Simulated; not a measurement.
Numerical settings for the protactinium ion Pa+, [Rn] 5f2 7s2. Method: Dirac Kohn-Sham, LDA (Slater exchange, Perdew-Wang correlation), spin-unpolarised, spherical densities, point nucleus; open shells fill j = l - 1/2 first; computed with a radial shooting solver on a logarithmic mesh with Libxc functionals. The defaults (mesh step 0.008 in ln r, mesh end at 40 bohr or more with all orbitals vanishing there, Anderson mixing 0.5 over 9 steps, residual threshold near 1e-9 with the energy settled to 1e-9 hartree or 1e-11 of itself, here a cap of 93 iterations) give E = -27288.045 hartree and 5f5/2 at -9.854 eV in 14 iterations. Run on one thread of a shared host, so times are rough (Arm Neoverse V2): 0.2 s of CPU time, 0.2 s wall, 14 iterations on 2686 mesh points. Changes against that run (0 stands for a change within the tolerance of the run):

setting,iterations,converged,E (mhartree),e(5f5/2) (meV),CPU (s)
mesh step in ln r 0.12,4,no,diverged,-,0.01
mesh step in ln r 0.08,2,no,diverged,-,0.06
mesh step in ln r 0.02,14,yes,+0.00207,0,0.09
mesh end (bohr) 5,14,yes,+257,+2.97e+03,0.18
mesh end (bohr) 20,14,yes,0,0,0.19
residual threshold 1e-16,93,no,0,0,0.56
residual threshold 0.01,9,yes,0,+2.87,0.16
mixing 1,13,yes,0,0,0.19
"linear mixing, mixing 1",93,no,+4.24e+05,-1.16e+06,4.1
"linear mixing, mixing 0.2",88,yes,0,0,0.82
mixing history 20,19,yes,0,0,0.24
iteration cap 8,8,no,0,+2.87,0.13

Settings that end as converged yet miss the energy by more than 1 mhartree: mesh end (bohr) 5 (+0.257 hartree). A mesh that ends early acts as a hard wall.
